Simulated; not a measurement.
Values are calculated unless marked as measured or tabulated.
Hs+, 107 electrons, occupied as [Rn] 5f14 6d3 7s2 7p2 (not the ground configuration). Code: a radial shooting solver on a logarithmic mesh with Libxc functionals. Model: Dirac Kohn-Sham, PBE, spin-unpolarised, spherical densities, point nucleus; open shells are shared between the two j in proportion to 2j + 1.

Normalised radial functions P(r) = r R(r) (large component), r in bohr:

```
   r/bohr * 6p3/2, o 7p3/2 (the largest magnitude, 1.04, reaches the edge; | marks zero, & curves that meet)
0.0007524                             &
0.0008829                             &
 0.001036                             &
 0.001216                             &
 0.001438                             &
 0.001688                             &
 0.001981                             &
 0.002324                             &
 0.002728                             &
 0.003201                             &
 0.003756                             o*
 0.004408                             o*
 0.005173                             o*
 0.006071                             o*
 0.007124                             |o*
  0.00836                             |o*
  0.00989                             |o *
  0.01161                             |o *
  0.01362                             |o  *
  0.01598                             | o *
  0.01876                             | o  *
  0.02201                             | o  *
  0.02583                             | o  *
  0.03031                             | o  *
  0.03557                             |o  *
  0.04174                             |o *
  0.04898                             o*
  0.05748                           *o|
  0.06746                        *  o |
   0.0798                      *    o |
  0.09364                      *    o |
   0.1099                       *   o |
    0.129                          * o|
   0.1513                             |o*
   0.1776                             | o    *
   0.2084                             |  o      *
   0.2446                             |  o     *
    0.287                             |o  *
   0.3368                          * o|
   0.3952                  *      o   |
   0.4638               *        o    |
   0.5443                 *       o   |
   0.6439                         *  o|
   0.7556                             |  o   *
   0.8867                             |     o           *
    1.041                             |       o                *
    1.221                             |      o                   *
    1.433                             |  o                     *
    1.682                           o |                  *
    1.973                      o      |            *
    2.316                 o           |       *
    2.718              o              |   *
    3.189             o               | *
    3.742              o              |*
    4.427                 o           *
    5.195                    o        *
    6.097                       o     *
    7.154                          o  *
    8.396                            o*
    9.853                            o*
    11.56                             &
```

6p3/2: eigenvalue -57.429 eV, 4 radial nodes at r = 0.0509, 0.142, 0.316, 0.686 bohr, <r> = 1.34 bohr, 90 % of the charge inside 1.92 bohr. 7p3/2: eigenvalue -8.776 eV, 5 radial nodes at r = 0.0509, 0.141, 0.314, 0.669, 1.60 bohr, <r> = 3.61 bohr, 90 % of the charge inside 5.25 bohr.

Run time: the run behind this needed 0.33 s on one thread (processor not recorded).
